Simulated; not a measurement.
Results of a calculation; reference values are marked as such.
The radium ion Ra4+, configuration [Hg] 6p4. Code: a radial shooting solver on a logarithmic mesh with Libxc functionals. Model: scalar-relativistic Kohn-Sham, exchange-only PBE, spin-polarised, spherical densities, finite nucleus; open shells are filled with parallel spins first (spin-orbit coupling, left out, can overturn this in heavy ions); Fermi nuclear charge, rms radius 5.7211 fm.

Local quantities along the radius. ELF = 1/(1 + alpha^2) is the electron localisation function; alpha = (tau - tau_W)/tau_unif compares the Pauli kinetic energy density with that of the uniform gas (summed over spins); r v_xc is r times the local exchange-correlation potential of spin up (hartree bohr); 4 pi r^2 rho is in e/bohr. tau is taken from the large components.

r (bohr),ELF,alpha,r v_xc,4 pi r^2 rho
0.001387,0.999,0.02494,-0.1856,27.05
0.00185,0.999,0.02943,-0.2161,38.75
0.002487,0.999,0.03674,-0.2550,54.45
0.003344,0.998,0.04903,-0.3010,73.54
0.004496,0.995,0.07120,-0.3524,94.28
0.006044,0.987,0.1149,-0.4055,112.9
0.008126,0.958,0.2099,-0.4546,124.1
0.01093,0.843,0.4314,-0.4930,123.8
0.01457,0.561,0.8848,-0.5182,115.3
0.01959,0.342,1.387,-0.5428,110.9
0.02634,0.429,1.154,-0.6307,126.7
0.03541,0.676,0.6919,-0.7780,157.7
0.04761,0.731,0.6070,-0.8794,169.9
0.06402,0.492,1.016,-0.8951,146.8
0.08607,0.367,1.314,-0.9389,136.1
0.1148,0.637,0.7552,-1.148,159.6
0.1543,0.656,0.7244,-1.218,144.4
0.2075,0.305,1.510,-1.112,98.75
0.279,0.570,0.8692,-1.349,109.1
0.3751,0.702,0.6516,-1.456,100.8
0.5043,0.379,1.280,-1.235,52.21
0.678,0.470,1.062,-1.217,34.66
0.9043,0.654,0.7275,-1.236,26.09
1.216,0.411,1.196,-1.055,13.08
1.635,0.493,1.014,-1.019,6.791
2.198,0.703,0.6500,-0.8867,3.116
2.955,0.450,1.105,-0.6047,0.7080
3.972,0.044,4.673,-0.4603,0.05838
5.341,0.000,51.74,-0.1573,0.001192

On this mesh the ELF has minima near r = 0.020, 0.086, 0.21, 0.58, 1.4 bohr, which separate the shells, and maxima near 0.041 (0.74), 0.13 (0.71), 0.38 (0.70), 0.90 (0.65), 2.2 (0.70).

Self-consistent cycle (total energy in hartree, residual of the potential): 1: -24920.67439, 3e+01; 2: -24947.48519, 1e+01; 3: -24954.47094, 1e+00; 4: -24954.21066, 8e-01; 5: -24954.25560, 5e-02; 6: -24954.26327, 3e-03; 7: -24954.26335, 2e-03; 8: -24954.26337, 9e-04; 9: -24954.26338, 4e-05; 10: -24954.26338, 3e-05; 11: -24954.26338, 3e-06; 12: -24954.26338, 6e-07; 13: -24954.26338, 3e-08; 14: -24954.26338, 1e-08.

Run time: the run behind this took 0.38 s of wall time on one thread of Arm Neoverse N1. The host was shared, so the time is rough.
